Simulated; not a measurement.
Ligand exchange: C3H9As + SnH2(CH3)(SiH3) → C2H9AsSi + SnH2(CH3)2

Gas-phase species: C3H9As `CC[AsH]C`, singlet; SnH2(CH3)(SiH3), singlet; C2H9AsSi `CC[AsH][SiH3]`, singlet; SnH2(CH3)2, singlet. The partners trade CH3 for SiH3: As–CH3 and Sn–SiH3 bonds give way to As–SiH3 and Sn–CH3.

Shapes, held fixed at every level: PBE0-D4/def2-TZVP. Flexible molecules stand in one conformer, not always the lowest. Programs: an electronic-structure code. The zero-point and thermal change to 298 K, harmonic and unscaled (PBE0-D4/def2-TZVP), is -1.2 kJ/mol.

```csv
level,kind,ΔH(298 K) (kJ/mol),less CCSD(T)/def2-TZVPP
HF/def2-SVP,Hartree–Fock,-5.3,+7.1
SPW92/def2-TZVPP,LDA,-9.0,+3.4
BHLYP-D4/def2-TZVPP,global hybrid,-11.1,+1.3
B2PLYP/def2-TZVPP,double hybrid,-11.8,+0.6
MP2/def2-TZVPP,perturbation theory,-15.3,-2.9
CCSD/def2-SVP,coupled cluster or CI,-7.8,+4.6
CCSD/def2-TZVPP,coupled cluster or CI,-11.4,+1.0
CCSD(T)/def2-TZVPP,coupled cluster or CI,-12.4,0.0
```

The highest level, CCSD(T)/def2-TZVPP, gives ΔH(298 K) = -12.4 kJ/mol; the levels span -15.3 to -5.3. The column of differences is taken from that level and isn't an error. No measured value is set beside it here. For atoms past krypton def2 sets carry core potentials with scalar relativity. Relativity is left out for As. Outer-core shells of As, Sn are correlated, in sets that cover them unevenly.

Cost: 24 timed runs behind this (inputs of 11 to 13 atoms) took 0.9 s to 4.2 min of wall time each (median 5.8 s), on 4 threads of various Arm Neoverse and Intel Xeon processors (where recorded). Some hosts were shared, so the times are rough. The program was a development build.
